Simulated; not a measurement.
Saddle point of CH₆InNO, singlet (CH₆InNO ([CH3][In]([NH2])[OH]) → CH₄InN ([CH3][In][NH]) + H₂O (still joined by a long In–O bond); bonds formed: O2–H4; bonds broken: N3–H4; bonds weakened to dative contacts: In1–O2), PBE0-D4/def2-TZVP structure:

In1  (0.117, -0.340, -0.432)
O2  (-0.220, 1.888, 0.010)
N3  (-0.287, 0.642, -2.051)
H4  (-0.285, 1.696, -1.106)
C5  (0.372, -1.489, 1.315)
H6  (-1.032, 2.273, 0.348)
H7  (0.094, 0.377, -2.951)
H8  (-0.583, -1.569, 1.837)
H9  (0.731, -2.487, 1.068)
H10  (1.093, -0.991, 1.963)
(Å)

Energies are electronic, without zero-point energy. Barriers and step energies count from the start structure reached by relaxing down the imaginary mode; all methods use the PBE0-D4 structures, on which another method's saddle can fall below an end. Basis: def2-TZVPP, with def2-QZVPP for the basis limit; cores frozen in the correlated methods. Filled d shells of the heavier atoms are correlated. Core potentials replace the inner electrons of the atoms past krypton. The def2 sets are not built for correlating such inner shells, so the correlated values are less sure here. B3LYP uses VWN-RPA correlation. Extrapolation: Hartree–Fock as exp(−7.88 √X), correlation as X^−2.97.

```json
{"method": "SPW92", "barrier (kJ/mol)": "132.4", "step energy (kJ/mol)": "138.1"}
{"method": "PBE-D4", "barrier (kJ/mol)": "?", "step energy (kJ/mol)": "144.9"}
{"method": "BLYP-D4", "barrier (kJ/mol)": "157.8", "step energy (kJ/mol)": "144.0"}
{"method": "r2SCAN-D4", "barrier (kJ/mol)": "166.6", "step energy (kJ/mol)": "159.4"}
{"method": "B97M-V", "barrier (kJ/mol)": "?", "step energy (kJ/mol)": "163.7"}
{"method": "PBE0-D4", "barrier (kJ/mol)": "175.8", "step energy (kJ/mol)": "167.8"}
{"method": "B3LYP-D4", "barrier (kJ/mol)": "176.6", "step energy (kJ/mol)": "163.0"}
{"method": "r2SCAN0-D4", "barrier (kJ/mol)": "183.5", "step energy (kJ/mol)": "175.5"}
{"method": "BHLYP-D4", "barrier (kJ/mol)": "204.3", "step energy (kJ/mol)": "189.3"}
{"method": "CAM-B3LYP-D4", "barrier (kJ/mol)": "188.4", "step energy (kJ/mol)": "178.9"}
{"method": "wB97X-V", "barrier (kJ/mol)": "195.9", "step energy (kJ/mol)": "187.0"}
{"method": "wB97M-V", "barrier (kJ/mol)": "190.1", "step energy (kJ/mol)": "179.3"}
{"method": "B2PLYP", "barrier (kJ/mol)": "176.4", "step energy (kJ/mol)": "161.5"}
{"method": "PBE-QIDH", "barrier (kJ/mol)": "?", "step energy (kJ/mol)": "174.9"}
{"method": "RPA on PBE", "barrier (kJ/mol)": "175.7", "step energy (kJ/mol)": "159.3"}
{"method": "HF", "barrier (kJ/mol)": "251.7", "step energy (kJ/mol)": "227.8"}
{"method": "MP2", "barrier (kJ/mol)": "171.1", "step energy (kJ/mol)": "156.4"}
{"method": "CCSD", "barrier (kJ/mol)": "195.6", "step energy (kJ/mol)": "179.4"}
{"method": "CCSD(T)", "barrier (kJ/mol)": "181.5", "step energy (kJ/mol)": "166.0"}
```

Q: Fill in the withheld barriers. (Judge from chemistry; the value comes from the calculation.)

A: The calculation gives: B97M-V 179.5; PBE-QIDH 185.1; PBE-D4 151.8 kJ/mol. Each is the energy of the saddle less that of the start structure, by the same method.

For comparison, the barrier by CCSD(T) at an estimated basis limit (MP2 extrapolated from triple and quadruple zeta, plus CCSD(T) − MP2 in triple zeta) is 182.1 kJ/mol.

T1 diagnostic: at most 0.022.

Labels in which every atom is bracketed show which atoms are joined, not bond orders.

For scale, one of the runs: CCSD(T)/def2-TZVPP, 227 basis functions, launched by `dft run in.yaml --threads 4 --pin off --events-out ev --progress --plain --max-ram 9574MiB`. The run took 2.6 min on 4 CPU threads of an Arm Neoverse V1 (shared host), with 4.3 GiB of host memory at its peak.
